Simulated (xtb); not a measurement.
Intended: Cl₂OTa (SMILES [O]=[Ta+]([Cl])[Cl]), charge +1, singlet, geometry from GFN2-xTB (such geometries of metal compounds can be far from the true shape) (the multiplicity is a formal guess), atoms displaced at random by about 0.06 Å a coordinate, GFN2-xTB in xtb.

xtb was given this input:
```
$ xtb mol.xyz --gfn 2 --chrg 1 --uhf 0 --ohess --alpb hexnae --json

# file mol.xyz
4

Ta    -0.34079681     0.00270302     0.19880273
O     -1.03259149    -1.31560321    -0.63982930
Cl    -0.04006169     1.61158785    -1.25098203
Cl     1.77777430    -0.80592677     0.47014643
```

What the program printed (banner, timings and long lists left out):

```
   ID    Z sym.   atoms
    1   73 Ta     1
    2    8 O      2
    3   17 Cl     3, 4

           -------------------------------------------------
          |                Calculation Setup                |
           -------------------------------------------------

########################################################################
[ERROR] Program stopped due to fatal error
-2- Could not setup defaults
-1- solv_model_loadInternalParam: solvent: 'hexnae' is not parametrized
########################################################################
```

**Question.** Why isn't this the intended calculation, and what should change?

**Answer.** The solvent name is misspelt. The program stops before any SCF cycle: `-1- solv_model_loadInternalParam: solvent: 'hexnae' is not parametrized`. Mend: a solvent from the ALPB list, or none as in the mended run.
```diff
-$ xtb mol.xyz --gfn 2 --chrg 1 --uhf 0 --ohess --alpb hexnae --json
+$ xtb mol.xyz --gfn 2 --chrg 1 --uhf 0 --ohess --json
```
The mended run converges to -14.73333 Eh.
